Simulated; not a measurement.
`CB(F)C[SiH3]` → `FBC[SiH3]` + `[CH2]` (triplet) at 700 K and 1 bar (formal loss of a carbene).

Program: an electronic-structure code. Geometries: PBE0-D4/def2-TZVP. ΔE: electronic, gas phase. CCSD(T)/CBS is the MP2 limit (def2-TZVPP, def2-QZVPP) plus CCSD(T) − MP2 in def2-TZVPP, frozen cores. This one scheme is used for every species. Triplets are unrestricted, without spin–orbit coupling. Each species was taken in one conformer, which may not be the lowest.

```csv
species,CCSD(T)/CBS energy (Eh),H − E (kJ/mol),S (J/(mol·K))
`CB(F)C[SiH3]`,-494.66719,340.7,504.2
`FBC[SiH3]`,-455.38583,247.8,431.3
`[CH2]` (triplet),-39.09499,70.4,226.8
```

H − E and S are ideal-gas, rigid-rotor, harmonic terms from PBE0-D4/def2-TZVP, for one conformer and one mirror image of each species, with the whole ground term of open shells counted as degenerate. 1 Eh = 2625.50 kJ/mol, R = 8.31446 J/(mol·K).

Task: By hand: ΔE, ΔH, ΔS and ΔG.

Result: ΔE = (-455.38583) + (-39.09499) − (-494.66719) = 0.18637 Eh = 489.3 kJ/mol. Δ(H − E) = 247.8 + 70.4 − 340.7 = -22.5, so ΔH = 466.8 kJ/mol. ΔS = 431.3 + 226.8 − 504.2 = 153.9 J/(mol·K). ΔG = 466.8 − 700 × (153.9)/1000 = 359.1 kJ/mol.

Task: By hand: the equilibrium constant, and the temperature at which ΔG would vanish if ΔH and ΔS stayed fixed.

Result: log₁₀ K = −ΔG/(RT ln 10) = -26.8. ΔG = 0 at ΔH/ΔS = 3033 K, far beyond where these terms or the molecules hold.

The number of gas molecules changes by +1, which sets the sign of ΔS. A doubt of 5 kJ/mol in ΔE shifts log₁₀ K by 0.4 here. Other conformers and mirror images would add mixing entropy, several J/(mol·K) or more a flexible species. Modes under 60 cm⁻¹, often nearly free rotors, make the harmonic entropy too high. A triplet takes part, so the spin changes. These are equilibria of isolated gas molecules and say nothing of rates. Largest T1 diagnostic: 0.012 (customary marks: 0.02 for closed shells, 0.045 for open ones).

Wall-clock times of runs on species here (3 to 13 atoms): PBE0-D4/def2-TZVPP single point (3 runs), 0.5 to 3.6 s each on 2 to 4 threads; CCSD(T)/def2-QZVPP single point, 5.5 s on 2 threads; MP2/def2-QZVPP single point (2 runs), 15 to 26 s each on 2 to 4 threads; PBE0-D4/def2-TZVP relaxation (3 runs), 2.4 to 54 s each on 2 to 4 threads; CCSD(T)/def2-TZVPP single point (3 runs), 1 s to 1.9 min each on 2 to 4 threads; PBE0-D4/def2-TZVP vibrational analysis (3 runs), 1.9 s to 2.5 min each on 2 to 4 threads. They ran on various AMD EPYC, Arm Neoverse and Intel Xeon processors. The hosts were shared, and the program was a development build.
